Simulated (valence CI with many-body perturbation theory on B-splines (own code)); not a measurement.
# E1 transitions of Ds95+

Computed by valence CI with perturbative core correlation (CI+MBPT): five valence electrons over a frozen Dirac-Fock core [Ne], radial functions for each j: 11 s, 11 p, 10 d, 8 f, 5 g, 2 h, with the one-electron correlation potential Σ1 (screened to all orders), the two-electron term Σ2, the three-electron term Σ3, Breit, model QED; selected single and double excitations, second order for the rest, scaled by the run's own slope (own B-spline code, finite nucleus).

No measured spectrum was set against this ion. As an estimate, large intervals hold to a few tenths of a per cent, small ones and those within an open d or f shell to about a per cent. Among the levels kept, up to 3900 cm⁻¹ of a level comes from second order outside the variational space, and about a tenth of that is noise between levels of different J, which matters for small intervals.

Lines 151 to 200 of 567 in falling wavelength, among levels below 6876.6 eV, chosen from the strongest by gf and those to the six lowest levels. Wavelengths and rates use the calculated energies. Electric multipoles are in the length gauge, E1 and E2 with the static RPA response of the core. Weak lines are less certain than strong ones. Lines between different terms over intervals too small for the method are left out, as are lines whose strength nearly cancels. The highest levels of a list are the least certain.

Levels are named by their leading jj configuration (3d3/2^4 stands for four electrons in 3d with j = 3/2), which in mixed levels can hold well under half, so a name can repeat and another be missing. Letters in brackets count levels of one name in rising energy.

| λ vac (nm) | Upper | Lower | A (s⁻¹) | log gf | Branch % |
| --- | --- | --- | --- | --- | --- |
| 1.330 | (3s 3p1/2^2 3d3/2 3d5/2) J=3/2 [a] | (3s 3p1/2^2 3p3/2 3d3/2) J=3/2 [a] | 7.04e+11 | -1.13 | 22.8 |
| 1.330 | (3s^2 3p3/2^2 3d5/2) J=5/2 [b] | (3s^2 3p3/2^3) J=3/2 | 6.44e+12 | 0.01 | 91.5 |
| 1.330 | (3s^2 3p1/2 3p3/2 3d5/2) J=5/2 [b] | (3s^2 3p1/2 3p3/2^2) J=3/2 | 4.61e+12 | -0.13 | 82.4 |
| 1.328 | (3s 3p1/2 3p3/2^2 3d5/2) J=3/2 [b] | (3s 3p1/2 3p3/2^3) J=3/2 [a] | 1.36e+12 | -0.84 | 3.2 |
| 1.328 | (3s^2 3p1/2 3d3/2 3d5/2) J=7/2 [b] | (3s^2 3p1/2 3p3/2 3d3/2) J=5/2 [b] | 2.91e+12 | -0.21 | 1.2 |
| 1.328 | (3s 3p1/2^2 3d5/2^2) J=1/2 | (3s 3p1/2^2 3p3/2 3d5/2) J=1/2 | 1.57e+12 | -1.08 | 22.5 |
| 1.326 | (3s 3p1/2 3p3/2^2 3d5/2) J=3/2 [e] | (3s 3p1/2 3p3/2^3) J=1/2 | 3.33e+12 | -0.45 | 2.7 |
| 1.326 | (3s 3p1/2 3p3/2^2 3d5/2) J=5/2 [e] | (3s 3p1/2 3p3/2^3) J=5/2 | 1.35e+12 | -0.67 | 2.2 |
| 1.325 | (3s^2 3p1/2 3d5/2^2) J=5/2 | (3s^2 3p1/2 3p3/2 3d5/2) J=5/2 [a] | 3.42e+12 | -0.27 | 54.8 |
| 1.323 | (3s^2 3p1/2 3d5/2^2) J=3/2 | (3s^2 3p1/2 3p3/2 3d5/2) J=3/2 [a] | 3.81e+12 | -0.40 | 57.0 |
| 1.323 | (3s 3p1/2^2 3d5/2^2) J=5/2 | (3s 3p1/2^2 3p3/2 3d5/2) J=5/2 | 3.43e+12 | -0.27 | 56.4 |
| 1.321 | (3s^2 3p1/2 3d3/2 3d5/2) J=5/2 [b] | (3s^2 3p1/2 3p3/2 3d3/2) J=3/2 [a] | 5.24e+11 | -1.09 | 3.8 |
| 1.320 | (3s 3p1/2^2 3d5/2^2) J=3/2 | (3s 3p1/2^2 3p3/2 3d5/2) J=3/2 [a] | 2.26e+12 | -0.63 | 35.8 |
| 1.320 | (3s^2 3p1/2 3p3/2 3d5/2) J=3/2 [b] | (3s^2 3p1/2 3p3/2^2) J=5/2 | 3.78e+11 | -1.40 | 11.0 |
| 1.319 | (3s^2 3p3/2 3d3/2 3d5/2) J=3/2 [c] | (3s^2 3p3/2^2 3d3/2) J=3/2 [a] | 1.12e+12 | -0.93 | 0.4 |
| 1.318 | (3s 3p1/2^2 3p3/2 3d5/2) J=7/2 [b] | (3s 3p1/2^2 3p3/2^2) J=5/2 | 1.28e+12 | -0.57 | 3.5 |
| 1.317 | (3s 3p1/2 3p3/2^2 3d5/2) J=5/2 [c] | (3s 3p1/2 3p3/2^3) J=3/2 [a] | 2.27e+12 | -0.45 | 3.3 |
| 1.317 | (3s^2 3p1/2 3d5/2^2) J=7/2 | (3s^2 3p1/2 3p3/2 3d5/2) J=7/2 [a] | 1.66e+12 | -0.46 | 26.3 |
| 1.316 | (3s^2 3p3/2 3d3/2 3d5/2) J=5/2 [c] | (3s^2 3p3/2^2 3d3/2) J=5/2 | 1.11e+12 | -0.76 | 0.5 |
| 1.315 | (3s 3p1/2^2 3d5/2^2) J=9/2 | (3s 3p1/2^2 3p3/2 3d5/2) J=9/2 | 1.50e+12 | -0.41 | 27.4 |
| 1.312 | (3s^2 3p3/2 3d3/2 3d5/2) J=9/2 [b] | (3s^2 3p3/2^2 3d3/2) J=7/2 | 4.82e+12 | 0.10 | 2.6 |
| 1.304 | (3s 3p1/2^2 3d3/2 3d5/2) J=5/2 [b] | (3s 3p1/2^2 3p3/2 3d3/2) J=5/2 [a] | 7.18e+11 | -0.96 | 22.8 |
| 1.298 | (3s^2 3p1/2 3p3/2 3d5/2) J=3/2 [b] | (3s^2 3p1/2 3p3/2^2) J=3/2 | 2.14e+09 | -3.67 | 0.1 |
| 1.293 | (3s^2 3p1/2 3p3/2 3d5/2) J=1/2 | (3s^2 3p1/2 3p3/2^2) J=3/2 | 3.56e+11 | -1.75 | 8.4 |
| 0.6998 | (3s^2 3p1/2 3p3/2^2) J=5/2 | (3s^2 3p1/2^2 3d5/2) J=5/2 | 2.32e+09 | -3.99 | 2.2 |
| 0.5399 | (3s^2 3p1/2 3p3/2^2) J=5/2 | (3s^2 3p1/2^2 3d3/2) J=3/2 | 5.48e+10 | -2.84 | 52.4 |
| 0.4980 | (3s 3p1/2^2 3p3/2 3d3/2) J=7/2 | (3s^2 3p1/2^2 3d5/2) J=5/2 | 2.19e+11 | -2.19 | 61.6 |
| 0.4933 | (3s 3p1/2^2 3p3/2 3d3/2) J=3/2 [b] | (3s^2 3p1/2^2 3d5/2) J=5/2 | 2.35e+10 | -3.46 | 0.1 |
| 0.4931 | (3s^2 3p1/2 3d3/2^2) J=5/2 | (3s^2 3p1/2^2 3d5/2) J=5/2 | 2.41e+10 | -3.28 | 0.3 |
| 0.4841 | (3s 3p1/2^2 3p3/2 3d3/2) J=5/2 [b] | (3s^2 3p1/2^2 3d5/2) J=5/2 | 1.34e+10 | -3.55 | 0.0 |
| 0.4698 | (3s^2 3p1/2 3d3/2^2) J=3/2 | (3s^2 3p1/2^2 3d5/2) J=5/2 | 2.46e+10 | -3.49 | 0.0 |
| 0.4234 | (3s 3p1/2 3p3/2^2 3d5/2) J=7/2 [a] | (3s^2 3p1/2 3p3/2 3d5/2) J=5/2 [b] | 8.46e+12 | -0.74 | 27.9 |
| 0.4199 | (3s 3p1/2 3p3/2^2 3d3/2) J=5/2 [b] | (3s^2 3p1/2 3p3/2 3d3/2) J=3/2 [c] | 1.03e+13 | -0.79 | 8.3 |
| 0.4194 | (3s 3p1/2 3p3/2^2 3d5/2) J=9/2 [b] | (3s^2 3p1/2 3p3/2 3d5/2) J=7/2 [b] | 1.01e+13 | -0.58 | 40.2 |
| 0.4181 | (3s 3p1/2 3p3/2^3) J=3/2 [a] | (3s^2 3p1/2 3p3/2^2) J=1/2 | 1.53e+12 | -1.80 | 3.5 |
| 0.4169 | (3s 3p1/2 3p3/2^2 3d5/2) J=9/2 [a] | (3s^2 3p1/2 3p3/2 3d5/2) J=7/2 [a] | 2.47e+13 | -0.19 | 95.1 |
| 0.4168 | (3s 3p1/2 3p3/2^2 3d3/2) J=5/2 [c] | (3s^2 3p1/2 3p3/2 3d3/2) J=3/2 [c] | 6.69e+12 | -0.98 | 3.7 |
| 0.4168 | (3s 3p1/2 3p3/2^2 3d3/2) J=5/2 [a] | (3s^2 3p1/2 3p3/2 3d3/2) J=3/2 [b] | 7.53e+12 | -0.93 | 25.9 |
| 0.4166 | (3s 3p1/2 3p3/2^2 3d5/2) J=1/2 [b] | (3s^2 3p1/2 3p3/2 3d5/2) J=3/2 [b] | 1.84e+13 | -1.02 | 50.2 |
| 0.4160 | (3s 3p1/2 3p3/2^2 3d3/2) J=7/2 [b] | (3s^2 3p1/2 3p3/2 3d3/2) J=5/2 [b] | 3.52e+12 | -1.14 | 3.7 |
| 0.4160 | (3s 3p1/2 3p3/2^2 3d3/2) J=1/2 [a] | (3s^2 3p1/2 3p3/2 3d3/2) J=1/2 [a] | 1.88e+13 | -1.01 | 54.5 |
| 0.4160 | (3s 3p1/2 3p3/2^2 3d3/2) J=3/2 [a] | (3s^2 3p1/2 3p3/2 3d3/2) J=3/2 [a] | 1.18e+13 | -0.91 | 53.0 |
| 0.4159 | (3s 3p1/2 3p3/2^2 3d5/2) J=7/2 [a] | (3s^2 3p1/2 3p3/2 3d5/2) J=7/2 [a] | 1.78e+13 | -0.43 | 58.6 |
| 0.4153 | (3s 3p1/2 3p3/2^2 3d3/2) J=3/2 [e] | (3s^2 3p1/2 3p3/2 3d3/2) J=1/2 [c] | 1.81e+13 | -0.73 | 8.3 |
| 0.4152 | (3p1/2^2 3p3/2^2 3d3/2) J=7/2 | (3s 3p1/2^2 3p3/2 3d3/2) J=5/2 [b] | 8.19e+12 | -0.77 | 9.2 |
| 0.4150 | (3s 3p1/2 3p3/2^2 3d3/2) J=5/2 [a] | (3s^2 3p1/2 3p3/2 3d3/2) J=5/2 [a] | 6.94e+12 | -0.97 | 23.9 |
| 0.4145 | (3s 3p1/2 3p3/2^2 3d5/2) J=7/2 [b] | (3s^2 3p1/2 3p3/2 3d5/2) J=7/2 [b] | 3.82e+12 | -1.10 | 10.4 |
| 0.4143 | (3s 3p1/2 3p3/2^3) J=3/2 [a] | (3s^2 3p1/2 3p3/2^2) J=5/2 | 9.39e+11 | -2.01 | 2.1 |
| 0.4140 | (3s 3p1/2 3p3/2^2 3d5/2) J=11/2 | (3s^2 3p1/2 3p3/2 3d5/2) J=9/2 | 2.00e+13 | -0.21 | 99.1 |
| 0.4140 | (3s 3p1/2 3p3/2^2 3d5/2) J=1/2 [a] | (3s^2 3p1/2 3p3/2 3d5/2) J=3/2 [a] | 2.55e+13 | -0.88 | 78.0 |

The calculation behind this took 2.6 min of wall time on one thread of Arm Neoverse V2. The host was shared with other jobs.
